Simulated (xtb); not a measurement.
C2H7Si, charge +1, singlet, from a rough starting geometry (a state made from the parent by changing its charge); GFN2-xTB in xtb.

xtb was given this input:
```
$ xtb mol.xyz --gfn 2 --chrg 1 --opt vtight --json

# file mol.xyz
10

C     -1.66432820     0.23054048     0.15556806
Si    -0.05113189    -0.77863943    -0.14803937
C      1.63565879     0.14583666    -0.09369666
H     -1.83739948     0.97578051    -0.57098993
H     -2.46703305    -0.41991211     0.18277870
H     -1.61636482     0.70375059     1.14380756
H     -0.06734731    -2.07240732    -0.43089046
H      2.05316626     0.41042789    -1.06799246
H      2.39021394    -0.44698066     0.40936667
H      1.54142990     1.15501323     0.47873983
```

The log (banner, timings and long lists left out):

```
   ID    Z sym.   atoms
    1    6 C      1, 3
    2   14 Si     2
    3    1 H      4-10

           -------------------------------------------------
          |                Calculation Setup                |
           -------------------------------------------------

           -------------------------------------------------
          |                 G F N 2 - x T B                 |
           -------------------------------------------------

          ...................................................
          :                      SETUP                      :
          :.................................................:
          :  # basis functions                  25          :
          :  # atomic orbitals                  24          :
          :  # shells                           14          :
          :  # electrons                        18          :
          :  max. iterations                   250          :
          :  Hamiltonian                  GFN2-xTB          :
          :  restarted?                      false          :
          :  GBSA solvation                  false          :
          :  PC potential                    false          :
          :  electronic temp.          300.0000000     K    :
          :  accuracy                    1.0000000          :
          :  -> integral cutoff          0.2500000E+02      :
          :  -> integral neglect         0.1000000E-07      :
          :  -> SCF convergence          0.1000000E-05 Eh   :
          :  -> wf. convergence          0.1000000E-03 e    :
          :  Broyden damping             0.4000000          :
          :  net charge                          1          :
          :  unpaired electrons                  0          :
          ...................................................

 iter      E             dE          RMSdq      gap      omega  full diag
   1     -9.1542208 -0.915422E+01  0.838E+00    5.06       0.0  T
   2     -9.2561526 -0.101932E+00  0.994E+00    3.24       1.0  T
   3     -9.2632531 -0.710051E-02  0.918E+00    3.34       1.0  T
   4     -9.2584647  0.478845E-02  0.239E+00    3.30       1.0  T
   5     -9.2736428 -0.151781E-01  0.512E-01    4.12       1.0  T
   6     -9.2763536 -0.271079E-02  0.376E-01    3.87       1.0  T
   7     -9.2764538 -0.100215E-03  0.730E-02    3.96       1.0  T
   8     -9.2764310  0.227716E-04  0.859E-02    3.97       1.0  T
   9     -9.2764736 -0.426455E-04  0.169E-02    3.93       1.9  T
[...]
 * total energy  :    -9.1367410 Eh     change       -0.3687412E-05 Eh
 * total energy  :    -9.1367453 Eh     change       -0.4307324E-05 Eh
 * total energy  :    -9.1367501 Eh     change       -0.4803121E-05 Eh
 * total energy  :    -9.1367562 Eh     change       -0.6085474E-05 Eh
 * total energy  :    -9.1367585 Eh     change       -0.2392406E-05 Eh
 * total energy  :    -9.1367644 Eh     change       -0.5861250E-05 Eh
 * total energy  :    -9.1367684 Eh     change       -0.3948123E-05 Eh
 * total energy  :    -9.1367711 Eh     change       -0.2789159E-05 Eh
 * total energy  :    -9.1367727 Eh     change       -0.1522865E-05 Eh
 * total energy  :    -9.1367738 Eh     change       -0.1151660E-05 Eh
 * total energy  :    -9.1367739 Eh     change       -0.1129484E-06 Eh
 * total energy  :    -9.1367740 Eh     change       -0.5419567E-07 Eh
   *** GEOMETRY OPTIMIZATION CONVERGED AFTER 23 ITERATIONS ***
         :: total energy              -9.136773986754 Eh    ::
[...]
     4   1 H        0.924     0.130     1.535     1.937
     5   1 H        0.924     0.135     1.500     1.916
     6   1 H        0.924     0.129     1.539     1.940
     7   1 H        0.920     0.055     2.262     2.352
     8   1 H        0.924     0.131     1.529     1.934
     9   1 H        0.924     0.132     1.521     1.929
    10   1 H        0.924     0.133     1.511     1.922

 Mol. C6AA /au·bohr⁶  :        995.868315
 Mol. C8AA /au·bohr⁸  :      37092.819852
 Mol. α(0) /au        :         57.078926

Wiberg/Mayer (AO) data.
largest (>0.10) Wiberg bond orders for each atom

 ---------------------------------------------------------------------------
     #   Z sym  total        # sym  WBO       # sym  WBO       # sym  WBO
 ---------------------------------------------------------------------------
     1   6 C    3.983 --     2 Si   1.078     6 H    0.934     4 H    0.934
                             5 H    0.931
     2  14 Si   3.327 --     3 C    1.081     1 C    1.078     7 H    0.889
     3   6 C    3.983 --     2 Si   1.081    10 H    0.933     8 H    0.932
                             9 H    0.932
     4   1 H    0.983 --     1 C    0.934
     5   1 H    0.982 --     1 C    0.931
     6   1 H    0.983 --     1 C    0.934
     7   1 H    0.997 --     2 Si   0.889
     8   1 H    0.983 --     3 C    0.932
     9   1 H    0.983 --     3 C    0.932
    10   1 H    0.982 --     3 C    0.933
 ---------------------------------------------------------------------------

Topologies differ in total number of bonds
Writing topology from bond orders to xtbtopo.mol

molecular dipole:
                 x           y           z       tot (Debye)
 q only:       -0.034      -0.562      -0.120
   full:       -0.040      -0.696      -0.153       1.814
molecular quadrupole (traceless):
                xx          xy          yy          xz          yz          zz
 q only:        4.987       0.043      -1.188      -0.739       0.678      -3.799
  q+dip:        5.142       0.084      -0.192      -0.861       1.233      -4.950
   full:        3.254      -0.034      -1.282      -0.469       0.174      -1.973

optimized geometry written to: xtbopt.xyz

           -------------------------------------------------
          | TOTAL ENERGY               -9.136773986754 Eh   |
          | GRADIENT NORM               0.000084736925 Eh/α |
          | HOMO-LUMO GAP               4.198207815133 eV   |
           -------------------------------------------------
```
